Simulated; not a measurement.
## Nudged elastic band run: FGaH2OS

Input file:

```yaml
crystal:
  periodic: [false, false, false]
  atoms:
    - { symbol: F, position_ang: [-0.484132, -2.560072, 0.238964] }
    - { symbol: Ga, position_ang: [0.296184, -0.999664, 0.267753] }
    - { symbol: O, position_ang: [-0.908309, 0.316907, 0.065327] }
    - { symbol: S, position_ang: [-0.357671, 1.899674, 0.150449] }
    - { symbol: H, position_ang: [1.819483, -0.831894, 0.456167] }
    - { symbol: H, position_ang: [-0.365555, 2.175058, -1.178669] }
basis:
  gaussian: { orbitals: def2-SVP }
hamiltonian:
  xc: pbe0
neb:
  order_check: false
  images: 5
  f_tol: 0.05
  max_iterations: 60
  initial_path: idpp
  final_atoms:
    - { symbol: F, position_ang: [-0.82840213, -1.79304616, -0.13608414] }
    - { symbol: Ga, position_ang: [0.59383852, -0.89331607, 0.33314759] }
    - { symbol: O, position_ang: [0.55235643, 0.85877481, -0.02784713] }
    - { symbol: S, position_ang: [-0.56824531, 1.55277604, -1.06493589] }
    - { symbol: H, position_ang: [1.79037773, -1.54859716, 1.05265645] }
    - { symbol: H, position_ang: [-1.53992525, 1.82341754, -0.15694588] }
```

Launched with:

```bash
$ dft run input.yaml --threads 1 --pin off --max-ram 2048MiB --backend cpu --events-out ev --progress --plain --runs-dir out
```

Output, in part (warnings, iteration lines, the closing report on the highest movable image, with atoms numbered from 0):

```
NEB end point (image 0): max|allowed force component| = 1.213e-2 eV/Å (the criterion of neb.relax_end_points is 1.000e-2)
NEB end point (image 6): max|allowed force component| = 5.891e-3 eV/Å (the criterion of neb.relax_end_points is 1.000e-2)
NEB iter   1: max|band force component| = 6.724e-1 eV/Å  barrier→ = 0.1480 eV  barrier← = 0.1456 eV  Δτ_max = 0.0751 Å  (178 SCF iters)
NEB iter   2: max|band force component| = 4.895e-1 eV/Å  barrier→ = 0.1186 eV  barrier← = 0.1162 eV  CI = image 3  Δτ_max = 0.0833 Å  (137 SCF iters)
NEB iter   3: max|band force component| = 2.117e-1 eV/Å  barrier→ = 0.0988 eV  barrier← = 0.0964 eV  CI = image 3  Δτ_max = 0.0854 Å  (137 SCF iters)
NEB iter   4: max|band force component| = 1.608e-1 eV/Å  barrier→ = 0.0873 eV  barrier← = 0.0849 eV  CI = image 3  Δτ_max = 0.1550 Å  (142 SCF iters)
NEB iter   5: max|band force component| = 2.935e-1 eV/Å  barrier→ = 0.0707 eV  barrier← = 0.0683 eV  CI = image 3  Δτ_max = 0.0776 Å  (146 SCF iters)
NEB iter   6: max|band force component| = 4.592e-1 eV/Å  barrier→ = 0.0567 eV  barrier← = 0.0543 eV  CI = image 2  Δτ_max = 0.0387 Å  (142 SCF iters)
NEB iter   7: max|band force component| = 3.086e-1 eV/Å  barrier→ = 0.0534 eV  barrier← = 0.0510 eV  CI = image 2  Δτ_max = 0.0388 Å  (135 SCF iters)
NEB iter   8: max|band force component| = 2.060e-1 eV/Å  barrier→ = 0.0519 eV  barrier← = 0.0496 eV  CI = image 2  Δτ_max = 0.0780 Å  (137 SCF iters)
NEB iter   9: max|band force component| = 1.550e-1 eV/Å  barrier→ = 0.0518 eV  barrier← = 0.0494 eV  CI = image 2  Δτ_max = 0.0779 Å  (134 SCF iters)
NEB iter  10: max|band force component| = 1.059e-1 eV/Å  barrier→ = 0.0517 eV  barrier← = 0.0494 eV  CI = image 2  Δτ_max = 0.0237 Å  (130 SCF iters)
NEB iter  11: max|band force component| = 5.120e-2 eV/Å  barrier→ = 0.0517 eV  barrier← = 0.0493 eV  CI = image 2  Δτ_max = 0.0034 Å  (116 SCF iters)
NEB iter  12: max|band force component| = 2.685e-2 eV/Å  barrier→ = 0.0517 eV  barrier← = 0.0493 eV  CI = image 2  Δτ_max = 0.0000 Å  (238 SCF iters)
Total energy: -67981.07581345 eV, -2498.2584569160 hartree
Atom 0 at    -0.336192    -2.313743    -0.303689 Å, force    -0.000216    -0.000414     0.000113 eV/Å
Atom 1 at     0.336788    -0.874580     0.424435 Å, force     0.000411     0.000375    -0.000748 eV/Å
Atom 2 at    -0.878757     0.462786     0.530987 Å, force     0.000402     0.000847    -0.000169 eV/Å
Atom 3 at    -0.202457     1.839445    -0.161840 Å, force    -0.000512    -0.000697     0.000358 eV/Å
Atom 4 at     1.795546    -0.821158     0.923818 Å, force    -0.000129    -0.000070     0.000354 eV/Å
Atom 5 at    -0.714927     1.707259    -1.413721 Å, force     0.000043    -0.000041     0.000091 eV/Å
Dipole moment:     0.361297     0.204236    -0.065139 e Å
```

The forces met the threshold. The profile has 2 maxima (images 2, 5) with wells between them (image 3): this band takes more than one step, which may be the mechanism or a detour left from its start path. A structure lower than the last end lies on the path between it and the top, so the climb from that side starts below the end, which may itself be a saddle point or a shallow side well. A vibrational analysis at the climbing image gives one clearly imaginary mode, 71i cm⁻¹: a first-order saddle point.

Final band (atoms are numbered from 1 in the order of the input):

| image | path coordinate (Å) | energy (eV) | dihedral H5–Ga2–O3–S4 (°) |
| --- | --- | --- | --- |
| 0 | 0.00 | 0.000 | -3 |
| 1 | 0.58 | 0.023 | 26 |
| 2 | 1.15 | 0.052 | 53 |
| 3 | 1.89 | -0.002 | 84 |
| 4 | 2.62 | 0.020 | 114 |
| 5 | 3.36 | 0.020 | 143 |
| 6 | 4.10 | 0.002 | 167 |

Run time: 3.8 min on 1 thread of Arm Neoverse V1 (shared host), peak memory 0.19 GiB.
